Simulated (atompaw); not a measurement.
## Pseudopotential generation for actinium: PAW (atompaw), PBE, scalar-relativistic.

atompaw 4.2.0.5 input, output lines left out:

```
Ac 89
GGA-PBE scalarrelativistic loggrid 2001 logderivrange -4 5 226
7 7 6 5 0 0
7 0 1.5
7 1 0.5
6 2 1
5 3 0
0 0 0
c
c
c
c
c
c
v
c
c
c
c
v
v
c
c
c
v
c
v
3
3.00 2.55 2.65 2.45
y
1.35
n
n
y
2.15
n
y
4.55
n
custom rrkj gramschmidtortho sinc
bessel
3.00
3.00
3.00
3.00
3.00
3.00
3.00
3.00
```

All-electron outer shells of the reference configuration (PBE, scalar-relativistic, ld1.x):

```json
{"shell": "5d", "level (eV)": "-80.80", "outermost node (bohr)": "0.45", "outermost maximum (bohr)": "0.86"}
{"shell": "6s", "level (eV)": "-41.26", "outermost node (bohr)": "0.84", "outermost maximum (bohr)": "1.45"}
{"shell": "6p", "level (eV)": "-20.78", "outermost node (bohr)": "0.95", "outermost maximum (bohr)": "1.75"}
{"shell": "7s", "level (eV)": "-4.34", "outermost node (bohr)": "1.90", "outermost maximum (bohr)": "3.71"}
{"shell": "6d", "level (eV)": "-2.74", "outermost node (bohr)": "1.17", "outermost maximum (bohr)": "2.62"}
{"shell": "7p", "level (eV)": "-1.49", "outermost node (bohr)": "2.39", "outermost maximum (bohr)": "5.20"}
{"shell": "5f", "level (eV)": "-0.58", "outermost node (bohr)": "0.47", "outermost maximum (bohr)": "1.27"}
```

(1) Does the generator finish with these settings?

## Answers

(1) No. atompaw 4.2.0.5 stopped with "atompaw: The overlap operator has at least one negative eigenvalue!": the overlap operator built from these waves and projectors is not positive definite.

Timing: the atompaw run behind this lasted 62 s of wall time on one thread (processor not recorded).
